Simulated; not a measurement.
Results of a calculation; reference values are marked as such.
Species: O III. Configuration: [He] 2s2 2p2. Level of theory: Dirac Kohn-Sham, PBE, spin-unpolarised, spherical densities, finite nucleus; open shells fill j = l - 1/2 first; Fermi nuclear charge, rms radius 2.6991 fm (a radial shooting solver on a logarithmic mesh with Libxc functionals).

Radial electron density D(r) = 4 pi r^2 rho(r):

```
   r/bohr * D(r) (the largest magnitude, 8.59, reaches the edge; | marks zero)
  0.01562 |    *
  0.01733 |     *
  0.01908 |      *
  0.02117 |       *
   0.0233 |         *
  0.02586 |          *
  0.02869 |            *
  0.03158 |              *
  0.03505 |                 *
  0.03889 |                    *
   0.0428 |                       *
   0.0475 |                          *
   0.0527 |                              *
  0.05801 |                                 *
  0.06437 |                                     *
  0.07142 |                                         *
  0.07862 |                                            *
  0.08724 |                                               *
   0.0968 |                                                  *
   0.1066 |                                                    *
   0.1182 |                                                      *
   0.1312 |                                                      *
   0.1444 |                                                     *
   0.1602 |                                                   *
   0.1764 |                                                 *
   0.1957 |                                             *
   0.2172 |                                        *
    0.239 |                                   *
   0.2652 |                              *
   0.2943 |                         *
    0.324 |                     *
   0.3595 |                   *
   0.3989 |                 *
   0.4391 |                 *
   0.4872 |                  *
   0.5406 |                   *
    0.595 |                     *
   0.6603 |                       *
   0.7326 |                        *
   0.8064 |                        *
   0.8948 |                        *
   0.9929 |                      *
    1.093 |                   *
    1.213 |                *
    1.335 |            *
    1.481 |         *
    1.644 |      *
    1.809 |   *
    2.007 |  *
    2.228 |*
    2.452 |*
    2.721 *
    3.019 *
    3.323 *
    3.687 *
```

D(r) has 2 maxima, at r = 0.128, 0.794 bohr, and minima at 0.429 bohr, inside which lie 2.17 electrons.

The calculation behind this needed 0.05 s of wall time on one thread (processor not recorded).
